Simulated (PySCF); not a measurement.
Ga(Me)2(NMe2), C4H12GaN, SMILES C[N](C)[Ga]([CH3])[CH3], GFN2-xTB optimised geometry.

```
18

Ga    -0.65     0.00     0.00
C     -1.57     1.82     0.00
H     -1.31     2.40     0.89
H     -2.66     1.69    -0.01
H     -1.30     2.41    -0.88
C     -1.57    -1.82     0.00
H     -2.66    -1.69     0.01
H     -1.29    -2.41     0.88
H     -1.31    -2.40    -0.89
N      1.20     0.00     0.00
C      2.01     1.20     0.00
C      2.01    -1.20     0.00
H      2.65     1.25     0.89
H      2.66     1.25    -0.88
H      1.35     2.08     0.00
H      2.66    -1.25    -0.89
H      2.65    -1.25     0.89
H      1.35    -2.08    -0.01
```

Density from PBE0/def2-SVP (PySCF 2.14.0) at that geometry.

Minimum of the electron density along straight lines between bonded atoms, close to the bond critical point (lines longer than 1.1 times the sum of covalent radii, or with two minima, are not listed):

```
bond     length / Å  ρ at the minimum / e bohr⁻³  ∇²ρ there / e bohr⁻⁵  position (fraction from the first atom)
-------  ----------  ---------------------------  --------------------  ---------------------------------------
Ga1–C2        2.041                        0.102                  0.12                                     0.47
C2–H3         1.093                        0.267                 -0.94                                     0.62
C2–H4         1.093                        0.269                 -0.94                                     0.62
C2–H5         1.093                        0.267                 -0.94                                     0.62
Ga1–C6        2.041                        0.102                  0.12                                     0.47
C6–H7         1.093                        0.269                 -0.94                                     0.62
C6–H8         1.093                        0.267                 -0.94                                     0.62
C6–H9         1.093                        0.267                 -0.94                                     0.62
Ga1–N10       1.854                        0.122                     …                                     0.47
N10–C11       1.449                        0.271                 -0.76                                     0.60
N10–C12       1.449                        0.271                 -0.76                                     0.60
C11–H14       1.099                        0.274                 -0.99                                     0.62
C11–H15       1.092                        0.278                 -1.03                                     0.63
C12–H16       1.099                        0.274                 -0.99                                     0.62
C12–H17       1.099                        0.274                 -0.99                                     0.62
C12–H18       1.093                        0.278                 -1.03                                     0.63
```

**Question.** Some entries are withheld; supply them.

**Answer.** 
- Ga1–N10, ∇²ρ there / e bohr⁻⁵: 0.55
